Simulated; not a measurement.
Reactions of `BC(C)=CF`.

Isolated molecules relaxed with PBE0-D4/def2-TZVP; ΔE leaves out vibrations. CBS: MP2 limit from def2 TZ/QZ plus the TZ coupled-cluster correction, frozen cores. This one scheme is used for every species. Double bonds are as drawn, so ΔE can hold a change between cis and trans. def2 core potentials past Kr. For Br, Ga, Ge, I outer-core shells are correlated without core-valence functions, which leaves a few kJ/mol of doubt a bond. Scalar relativity is left out up to krypton. Each species was taken in one conformer, which may not be the lowest.

(1) Order these by ΔE at CCSD(T)/CBS, lowest first. (Best estimate.)
A. `B/C(C)=C/F` + `CO[SiH2]F` → `B[SiH](F)OC` + `C/C=C\F`
B. `B/C(C)=C/F` + `[OH][GaH2]` → `B[O][GaH2]` + `C/C=C\F`
C. `B/C(C)=C/F` + `OC[S][GeH3]` → `BSCO` + `C/[C]([GeH3])=C\F`
D. `B/C(C)=C/F` + `CCCI` → `BCCI` + `CC(C)=CF`
E. `B/C(C)=C/F` + HBr → `C/C(Br)=C\F` + BH₃

Largest T1 diagnostic: 0.016, for `B[O][GaH2]`.

## Answers

(1) B (-0.97 eV), C (-0.19 eV), D (+0.31 eV), A (+0.72 eV), E (+1.04 eV).

Wall times of runs on species here: PBE0-D4/def2-TZVP vibrational analysis (9 runs), 3.5 s to 2.5 min each. They ran on 2 to 4 threads of various AMD EPYC and Arm Neoverse processors (where recorded). Some shared hosts; development build.
